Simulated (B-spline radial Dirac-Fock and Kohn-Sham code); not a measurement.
# At⁷⁺: non-radiative channels of the 3d5/2 vacancy

System: astatine as At⁷⁺ in the configuration [Xe] 4f14 5d10, inside a Watson sphere of charge -7 and radius 3 Å (a model of the Madelung potential; inside it an electron's potential energy is raised by 33.6 eV).

The run's input, task.json:

```json
{"items": [{
  "Z": 85,
  "q": 7,
  "cfg": [[1, 0, 2], [2, 0, 2], [2, 1, 6], [3, 0, 2], [3, 1, 6], [3, 2, 10], [4, 0, 2], [4, 1, 6], [4, 2, 10], [4, 3, 14], [5, 0, 2], [5, 1, 6], [5, 2, 10]],
  "A": 210,
  "rrms": 5.5391,
  "watson": [-7, 3.0],
  "do": ["binding", "quiet", "decay"],
  "holes": ["K", "L1", "L2", "L3", "M1", "M2", "M3", "M4", "M5", "N1", "N2", "N3", "N4", "N5", "N6", "N7"]
}]}
```

Command: `python xray_run.py task.json out`

Calculated with an atomic code on a B-spline grid, using one-electron (LDA, Dirac) transition rates at Dirac-Fock energies. Kinetic energies are configuration averages from the vacuum level; the two-hole energies are estimated from single-hole states.

```
transition  kinetic energy (eV)  width (meV)  share (%)
   M5-N1N5               1131.2          102        3.5
   M5-N2N5               1269.9          104        3.6
   M5-N3N5               1421.3          155        5.4
   M5-N1N7               1434.5         48.6        1.7
   M5-N2N7               1574.0         27.2        0.9
   M5-N4N5               1645.0          220        7.6
   M5-N5N5               1673.3          244        8.5
   M5-N4N7               1949.4          124        4.3
   M5-N5N6               1970.9          194        6.7
   M5-N5N7               1979.4          312       10.8
   M5-N5O3               2074.9         31.7        1.1
   M5-N5O4               2155.0         33.9        1.2
   M5-N5O5               2159.7         65.0        2.3
   M5-N6N7               2274.9          517       17.9
   M5-N7N7               2282.1          354       12.3
   M5-N7O5               2464.1         38.6        1.3
```

The listed channels hold 89 % of the non-radiative rate. Summed by principal shells, of 2.89 eV in all: MNN 87.2 %, MNO 12.2 %, MOO 0.6 %.
